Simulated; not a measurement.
GaMe2Cl (C₂H₆ClGa). Total charge 0; singlet. Geometry PBE-D4/def2-SVP, basis def2-TZVP.

| run | HOMO (eV) | LUMO (eV) |
| --- | --- | --- |
| A | -6.56 | -1.71 |
| B | -8.97 | -0.16 |
| C | -6.85 | -1.46 |
| D | -10.76 | 1.96 |
| E | -10.55 | 1.17 |
| F | -6.41 | -1.66 |

LC-ωPBE has ω = 0.4 bohr⁻¹.

The runs used BHLYP, BLYP, HF, LC-ωPBE, PBE, r2SCAN. Estimate which is which.

A PBE (0 % exact exchange); B BHLYP (50 % exact exchange); C r2SCAN (0 % exact exchange); D HF (100 % exact exchange); E LC-ωPBE (range-separated); F BLYP (0 % exact exchange). Exact exchange lowers occupied and raises empty levels; among semilocal functionals meta-GGAs tend to open the gap a little, and such runs are hard to tell apart. The gap grows from 4.75 eV (BLYP) to 12.72 eV (HF).

Run times: 6 timed runs behind this (inputs of 10 atoms) took 1.3 to 3.4 s of wall time each (median 1.9 s), on 4 threads of Arm Neoverse V2. The hosts were shared with other jobs. The program was a development build.
